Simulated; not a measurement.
Reaction (substitution at a C–C bond): `CC(O)[SeH]` + `N[SiH2]F` → `CN[SiH2]F` + `OC[SeH]`

Gas-phase electronic energies from the program, PBE0-D4/def2-TZVP geometries. CCSD(T)/CBS adds triple-zeta CCSD(T) − MP2 to the extrapolated MP2 energy (def2 sets, frozen cores). For Se outer-core shells are correlated without core-valence functions, which leaves a few kJ/mol of doubt a bond. Scalar relativity is left out up to krypton. Each species was taken in one conformer, which may not be the lowest.

```json
{"species": "`CC(O)[SeH]`", "CCSD(T)/CBS(def2) energy (Eh)": "-2555.58190"}
{"species": "`N[SiH2]F`", "CCSD(T)/CBS(def2) energy (Eh)": "-446.07709"}
{"species": "`CN[SiH2]F`", "CCSD(T)/CBS(def2) energy (Eh)": "-485.32263"}
{"species": "`OC[SeH]`", "CCSD(T)/CBS(def2) energy (Eh)": "-2516.31855"}
```

(1) Work out ΔE.

Largest T1 diagnostic among the species: 0.011.

Results:

(1) ΔE = (-485.32263) + (-2516.31855) − (-2555.58190) − (-446.07709) = 0.01781 Eh = +46.8 kJ/mol.

In def2-TZVPP, CCSD(T) changes the Hartree–Fock value by +8.1 kJ/mol (the triples alone add +0.8 kJ/mol) and MP2 changes it by +12.4 kJ/mol. From PBE to PBE0 (25 % exact exchange), in def2-TZVPP and without D4, ΔE moves by +3.2 kJ/mol.

Wall-clock times of runs on species here (7 to 10 atoms): PBE0-D4/def2-TZVPP single point (4 runs), 1.8 to 3.2 s each on 2 to 4 threads; PBE0-D4/def2-TZVP vibrational analysis (3 runs), 43 s to 3.2 min each on 2 threads. They ran on AMD EPYC 7R13 or Arm Neoverse V2 (where recorded). Some hosts were shared, so the times are rough. The program was a development build.
